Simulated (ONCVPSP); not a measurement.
**Pseudopotential generation for tantalum (Ta): ONCV, LDA (Perdew-Wang 92), scalar-relativistic.**

```
Element                 : Ta (Z = 73)
Generator               : ONCVPSP 4.0.1
Type                    : optimised norm-conserving Vanderbilt (ONCV)
Functional              : LDA (Perdew-Wang 92)
Relativity              : scalar-relativistic
Frozen core             : [Kr] 4d10 4f14
Valence charge          : 13
Reference configuration : 5s2 5p6 5d3 6s1 (charge +1)
Partial waves           : 5s+6s: rc 1.75 bohr, ncon 5, nbas 8, qcut 7.1 1/bohr, 2 projectors; 5p: rc 1.95 bohr, ncon 4, nbas 7, qcut 6.4 1/bohr, 3 projectors, debl 0.6 Ha; 5d: rc 2.55 bohr, ncon 3, nbas 8, qcut 7.1 1/bohr, 2 projectors, debl 1 Ha
Local potential         : polynomial inside 1.60 bohr (lpopt 1, dvloc0 0 Ha)
Core correction         : Teter function, fcfact 3.75, rcfact 1.6
```

In the p channel the program set the typed energies aside and used -1.722, 0.250, 0.850 Ha.

All-electron outer shells of the reference configuration (LDA (PZ), scalar-relativistic, ld1.x):

| shell | level (eV) | outermost node (bohr) | outermost maximum (bohr) |
| --- | --- | --- | --- |
| 5s | -80.48 | 0.54 | 0.98 |
| 5p | -46.86 | 0.58 | 1.13 |
| 4f | -32.23 | – | 0.44 |
| 6s | -11.91 | 1.32 | 2.64 |
| 5d | -10.76 | 0.65 | 1.58 |

Calculated quality:

```
Cutoffs needed             : 21 Ha and 25 Ha (the cutoffs (Ha) at which the residual kinetic energy of the hardest occupied pseudo-wave falls to 1 and 0.1 mHa per electron)
Ghost test                 : no bound ghost flagged; no localised positive-energy state flagged
Largest excitation error   : -24 meV (all-electron minus pseudo) for 5s2 5p6 5d2 6s0, out of 4 test configurations
rms error of d²Exc/dni dnj : 7.58 mHa without and 0.61 mHa with the model core
```

Generation and tests took about 5 s on one core of a shared server CPU.
